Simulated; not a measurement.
Correlation energies from several functionals, in hartree. Species: Au56+ [Ar] 3d5; I2+ [Kr] 4d10 5s2 5p3. Calculated with a radial shooting solver on a logarithmic mesh with Libxc functionals: non-relativistic Kohn-Sham, PBE, spin-polarised, spherical densities, point nucleus. Every spin shell is full or empty, so the densities are truly spherical. Functionals are evaluated on that one density, not self-consistently.

[
 {"functional": "PW92", "Au56+": "-2.9663", "I2+": "-4.9535"},
 {"functional": "VWN5", "Au56+": "-2.9753", "I2+": "-4.9755"},
 {"functional": "PZ", "Au56+": "-2.9593", "I2+": "-4.9502"},
 {"functional": "Wigner", "Au56+": "-1.1958", "I2+": "-2.6705"},
 {"functional": "Chachiyo", "Au56+": "-2.9315", "I2+": "-4.8885"},
 {"functional": "PBEsol", "Au56+": "-1.4347", "I2+": "-3.1253"},
 {"functional": "LYP", "Au56+": "-1.2312", "I2+": "-2.6051"},
 {"functional": "P86", "Au56+": "-1.7680", "I2+": "-3.1331"},
 {"functional": "TPSS", "Au56+": "-1.2342", "I2+": "-2.7629"},
 {"functional": "revTPSS", "Au56+": "-1.2436", "I2+": "-2.7947"},
 {"functional": "SCAN", "Au56+": "-1.2330", "I2+": "-2.7580"},
 {"functional": "B95", "Au56+": "-1.8771", "I2+": "-3.3841"}
]

Run times: of two timed runs behind this, the shorter needed 0.18 s of wall time and the longer 0.33 s, on one thread (processor not recorded).
